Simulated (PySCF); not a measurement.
Species: Au(pzH)H, C₃H₅AuN₂ (singlet state).
Structure used (PBE0-D3(BJ)/def2-SVP), in Å, numbered top down from 1:
```
atom  x, y, z in Å
Au1   -0.0575    0.0155   -2.7444
N2    -0.0623    0.0631   -0.5994
C3    -0.7642    0.7879    0.2667
C4    -0.4160    0.4452    1.5850
C5     0.5498   -0.5362    1.4502
N6     0.7227   -0.7274    0.1287
H7    -1.4858    1.5170   -0.0956
H8    -0.8101    0.8588    2.5092
H9     1.1157   -1.1026    2.1863
H10    1.3465   -1.3715   -0.3426
H11   -0.0407   -0.0353   -4.3133
```

Method: PBE0-D3(BJ)/def2-SVP geometry optimisation, gas phase, def2 core potentials past Kr in PySCF 2.14.0.

(1) Which atoms are bound to Au1, and at what distances?

(2) What is the shape at Au1?

(3) What are the other bond lengths?

(4) Give some angles away from the centre.

(5) What are the rotational constants (commonest isotopes, rigid rotor)?

## Answers

(1) 2 atoms: H11 1.570 Å, N2 2.145 Å. The nearest atom not counted as bound is N6, at 3.07 Å.

(2) Linear: angle 179.2°.

(3) N2–C3 1.330 Å; N2–N6 1.331 Å; C3–C4 1.406 Å; C3–H7 1.088 Å; C4–C5 1.384 Å; C4–H8 1.086 Å; C5–N6 1.346 Å; C5–H9 1.088 Å; N6–H10 1.013 Å.

(4) Au1–N2–C3 131.6°, Au1–N2–N6 122.2°, C3–N2–N6 106.2°, N2–C3–C4 110.3°, C3–C4–C5 104.7°, C4–C5–N6 106.6°, N2–N6–C5 112.1°.

(5) A = 9549, B = 832.7, C = 765.9 MHz: a near-prolate asymmetric top.

Point group: Cs (tolerance 0.08 Å). Charge 0, singlet. No PBE0-D3(BJ)/def2-SVP frequencies stand behind this structure, so it isn't proved a minimum.

The PBE0-D3(BJ)/def2-SVP geometry optimisation behind this (11 atoms in its input) needed 47 s on one thread of Intel Xeon 6975P-C, with a peak memory of 0.48 GiB. The host was shared with other jobs.
